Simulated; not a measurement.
Ionisation ladder of barium, from Ba22+ to Ba43+. Each ion is in the ground configuration listed by NIST, and IE = E(next ion) - E(this ion). All-electron calculation, Dirac Kohn-Sham, BLYP, spin-unpolarised, spherical densities, finite nucleus; open shells fill j = l - 1/2 first; Fermi nuclear charge, rms radius 4.8378 fm. Program: a radial shooting solver on a logarithmic mesh with Libxc functionals.

[
 {"species": "Ba22+", "configuration": "[Ar] 3d10 4s2 4p4", "E (hartree)": "-7926.6793", "IE, Delta-SCF (eV)": "717.85", "-e(HOMO) (eV)": "700.05", "HOMO": "4p3/2", "<r> HOMO (bohr)": "0.638", "IE, NIST (eV)": "717", "kind": "theory", "error (eV)": "+0.8"},
 {"species": "Ba23+", "configuration": "[Ar] 3d10 4s2 4p3", "E (hartree)": "-7900.2989", "IE, Delta-SCF (eV)": "753.66", "-e(HOMO) (eV)": "735.70", "HOMO": "4p3/2", "<r> HOMO (bohr)": "0.632", "IE, NIST (eV)": "752", "kind": "theory", "error (eV)": "+1.7"},
 {"species": "Ba24+", "configuration": "[Ar] 3d10 4s2 4p2", "E (hartree)": "-7872.6024", "IE, Delta-SCF (eV)": "811.99", "-e(HOMO) (eV)": "793.38", "HOMO": "4p1/2", "<r> HOMO (bohr)": "0.609", "IE, NIST (eV)": "809", "kind": "theory", "error (eV)": "+3.0"},
 {"species": "Ba25+", "configuration": "[Ar] 3d10 4s2 4p1", "E (hartree)": "-7842.7622", "IE, Delta-SCF (eV)": "849.37", "-e(HOMO) (eV)": "830.65", "HOMO": "4p1/2", "<r> HOMO (bohr)": "0.604", "IE, NIST (eV)": "846", "kind": "theory", "error (eV)": "+3.4"},
 {"species": "Ba26+", "configuration": "[Ar] 3d10 4s2", "E (hartree)": "-7811.5483", "IE, Delta-SCF (eV)": "942.71", "-e(HOMO) (eV)": "923.87", "HOMO": "4s1/2", "<r> HOMO (bohr)": "0.595", "IE, NIST (eV)": "935", "kind": "theory", "error (eV)": "+7.7"},
 {"species": "Ba27+", "configuration": "[Ar] 3d10 4s1", "E (hartree)": "-7776.9043", "IE, Delta-SCF (eV)": "980.67", "-e(HOMO) (eV)": "961.54", "HOMO": "4s1/2", "<r> HOMO (bohr)": "0.591", "IE, NIST (eV)": "976.6", "kind": "semi-emp.", "error (eV)": "+4.1"},
 {"species": "Ba28+", "configuration": "[Ar] 3d10", "E (hartree)": "-7740.8653", "IE, Delta-SCF (eV)": "1694.8", "-e(HOMO) (eV)": "1652.2", "HOMO": "3d5/2", "<r> HOMO (bohr)": "0.259", "IE, NIST (eV)": "1695", "kind": "theory", "error (eV)": "-0.2"},
 {"species": "Ba29+", "configuration": "[Ar] 3d9", "E (hartree)": "-7678.5808", "IE, Delta-SCF (eV)": "1781.1", "-e(HOMO) (eV)": "1737.7", "HOMO": "3d5/2", "<r> HOMO (bohr)": "0.256", "IE, NIST (eV)": "1776", "kind": "theory", "error (eV)": "+5.1"},
 {"species": "Ba30+", "configuration": "[Ar] 3d8", "E (hartree)": "-7613.1258", "IE, Delta-SCF (eV)": "1868.9", "-e(HOMO) (eV)": "1824.8", "HOMO": "3d5/2", "<r> HOMO (bohr)": "0.253", "IE, NIST (eV)": "1864", "kind": "theory", "error (eV)": "+4.9"},
 {"species": "Ba31+", "configuration": "[Ar] 3d7", "E (hartree)": "-7544.4441", "IE, Delta-SCF (eV)": "1958.2", "-e(HOMO) (eV)": "1913.3", "HOMO": "3d5/2", "<r> HOMO (bohr)": "0.250", "IE, NIST (eV)": "1958", "kind": "theory", "error (eV)": "+0.2"},
 {"species": "Ba32+", "configuration": "[Ar] 3d6", "E (hartree)": "-7472.4801", "IE, Delta-SCF (eV)": "2049.0", "-e(HOMO) (eV)": "2003.4", "HOMO": "3d5/2", "<r> HOMO (bohr)": "0.248", "IE, NIST (eV)": "2047", "kind": "theory", "error (eV)": "+2.0"},
 {"species": "Ba33+", "configuration": "[Ar] 3d5", "E (hartree)": "-7397.1792", "IE, Delta-SCF (eV)": "2141.3", "-e(HOMO) (eV)": "2094.9", "HOMO": "3d5/2", "<r> HOMO (bohr)": "0.245", "IE, NIST (eV)": "2142", "kind": "theory", "error (eV)": "-0.7"},
 {"species": "Ba34+", "configuration": "[Ar] 3d4", "E (hartree)": "-7318.4875", "IE, Delta-SCF (eV)": "2255.4", "-e(HOMO) (eV)": "2207.8", "HOMO": "3d3/2", "<r> HOMO (bohr)": "0.239", "IE, NIST (eV)": "2256", "kind": "theory", "error (eV)": "-0.6"},
 {"species": "Ba35+", "configuration": "[Ar] 3d3", "E (hartree)": "-7235.6027", "IE, Delta-SCF (eV)": "2351.6", "-e(HOMO) (eV)": "2303.3", "HOMO": "3d3/2", "<r> HOMO (bohr)": "0.237", "IE, NIST (eV)": "2349", "kind": "theory", "error (eV)": "+2.6"},
 {"species": "Ba36+", "configuration": "[Ar] 3d2", "E (hartree)": "-7149.1820", "IE, Delta-SCF (eV)": "2449.3", "-e(HOMO) (eV)": "2400.2", "HOMO": "3d3/2", "<r> HOMO (bohr)": "0.234", "IE, NIST (eV)": "2452", "kind": "theory", "error (eV)": "-2.7"},
 {"species": "Ba37+", "configuration": "[Ar] 3d1", "E (hartree)": "-7059.1735", "IE, Delta-SCF (eV)": "2548.3", "-e(HOMO) (eV)": "2498.5", "HOMO": "3d3/2", "<r> HOMO (bohr)": "0.232", "IE, NIST (eV)": "2547", "kind": "theory", "error (eV)": "+1.3"},
 {"species": "Ba38+", "configuration": "[Ar]", "E (hartree)": "-6965.5267", "IE, Delta-SCF (eV)": "2820.2", "-e(HOMO) (eV)": "2776.5", "HOMO": "3p3/2", "<r> HOMO (bohr)": "0.264", "IE, NIST (eV)": "2814", "kind": "theory", "error (eV)": "+6.2"},
 {"species": "Ba39+", "configuration": "[Ne] 3s2 3p5", "E (hartree)": "-6861.8873", "IE, Delta-SCF (eV)": "2908.0", "-e(HOMO) (eV)": "2864.0", "HOMO": "3p3/2", "<r> HOMO (bohr)": "0.262", "IE, NIST (eV)": "2901", "kind": "theory", "error (eV)": "+7.0"},
 {"species": "Ba40+", "configuration": "[Ne] 3s2 3p4", "E (hartree)": "-6755.0218", "IE, Delta-SCF (eV)": "2996.3", "-e(HOMO) (eV)": "2952.0", "HOMO": "3p3/2", "<r> HOMO (bohr)": "0.260", "IE, NIST (eV)": "2994", "kind": "theory", "error (eV)": "+2.3"},
 {"species": "Ba41+", "configuration": "[Ne] 3s2 3p3", "E (hartree)": "-6644.9094", "IE, Delta-SCF (eV)": "3085.1", "-e(HOMO) (eV)": "3040.7", "HOMO": "3p3/2", "<r> HOMO (bohr)": "0.258", "IE, NIST (eV)": "3081", "kind": "theory", "error (eV)": "+4.1"},
 {"species": "Ba42+", "configuration": "[Ne] 3s2 3p2", "E (hartree)": "-6531.5326", "IE, Delta-SCF (eV)": "3275.8", "-e(HOMO) (eV)": "3229.6", "HOMO": "3p1/2", "<r> HOMO (bohr)": "0.248", "IE, NIST (eV)": "3266", "kind": "theory", "error (eV)": "+9.8"},
 {"species": "Ba43+", "configuration": "[Ne] 3s2 3p1", "E (hartree)": "-6411.1500", "IE, Delta-SCF (eV)": "3368.3", "-e(HOMO) (eV)": "3322.0", "HOMO": "3p1/2", "<r> HOMO (bohr)": "0.246", "IE, NIST (eV)": "3363", "kind": "theory", "error (eV)": "+5.3"}
]

Reference values: NIST Atomic Spectra Database (exp. = measured, semi-emp. = semi-empirical, theory = theoretical value adopted there). The ionisation energy per charge of the ion left behind rises most, in proportion, at Ba28+ ([Ar] 3d10), from 35.024 to 58.443 eV. Spin polarisation and multiplet splitting are left out, so open shells lie too high by an amount that depends on their filling.

Beside tabulated values, note that spin-unpolarised runs miss the spin-polarisation part of the exchange energy of open shells.

Time and hardware: 23 timed runs behind this took 0.04 to 0.09 s of wall time each (median 0.07 s), on one thread (processor not recorded).
